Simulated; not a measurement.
Reaction (formal hydrolysis of a Ge–N bond): `[NH2][GeH2][CH2][SiH3]` + H₂O → `[OH][GeH2][CH2][SiH3]` + NH₃

Program: an electronic-structure code. Geometries: PBE0-D4/def2-TZVP. ΔE: electronic, gas phase. CCSD(T)/CBS is the MP2 limit (def2-TZVPP, def2-QZVPP) plus CCSD(T) − MP2 in def2-TZVPP, frozen cores. This one scheme is used for every species. DFT in def2-TZVPP. B3LYP here is the variant with VWN-RPA as its local correlation; programs differ in this. For Ge outer-core shells are correlated without core-valence functions, which leaves a few kJ/mol of doubt a bond. Scalar relativity is left out up to krypton. One conformer a species, not always the lowest.

Task: Is it downhill or uphill in electronic energy at CCSD(T)/CBS, and by how much? (An estimate is asked.)

Result: Computed: Downhill: ΔE = -0.24 eV.

Task: What do these levels give: PBE-D4, PBE0-D4, B3LYP-D4, ωB97M-V, PBE, r2SCAN, B3LYP, HF/def2-TZVPP, SCS-MP2/def2-TZVPP, CCSD/def2-TZVPP, MP2/def2-QZVPP, CCSD/CBS(def2)? (Estimate.)

Result: The calculation gave: PBE-D4 -0.26, PBE0-D4 -0.24, B3LYP-D4 -0.28, ωB97M-V -0.27, PBE -0.29, r2SCAN -0.30, B3LYP -0.32, HF/def2-TZVPP -0.33, SCS-MP2/def2-TZVPP -0.27, CCSD/def2-TZVPP -0.26, MP2/def2-QZVPP -0.24, CCSD/CBS(def2) -0.24 eV.

Largest T1 diagnostic among the species: 0.011.

The D4 term adds +0.04 eV with B3LYP and +0.02 eV with PBE0; it sums over pairs of atoms, weighted by their polarisabilities, and B3LYP, whose exchange is more repulsive, gets the larger term. In def2-TZVPP, CCSD(T) changes the Hartree–Fock value by +0.08 eV (the triples alone add +0.00 eV) and MP2 changes it by +0.09 eV.

Wall times of runs on species here (3 to 13 atoms): B97M-V/def2-TZVPP single point (2 runs), 0.55 to 1.2 s each on 2 threads; B3LYP-D4/def2-TZVPP single point (4 runs), 0.25 to 7 s each on 2 to 4 threads; CCSD(T)/def2-QZVPP single point (2 runs), 1.4 to 10 s each on 2 threads; CCSD(T)/def2-TZVPP single point (4 runs), 0.3 s to 5.2 min each on 2 to 4 threads. They ran on various AMD EPYC and Arm Neoverse processors (where recorded). Some hosts were shared with other jobs. The program was a development build.
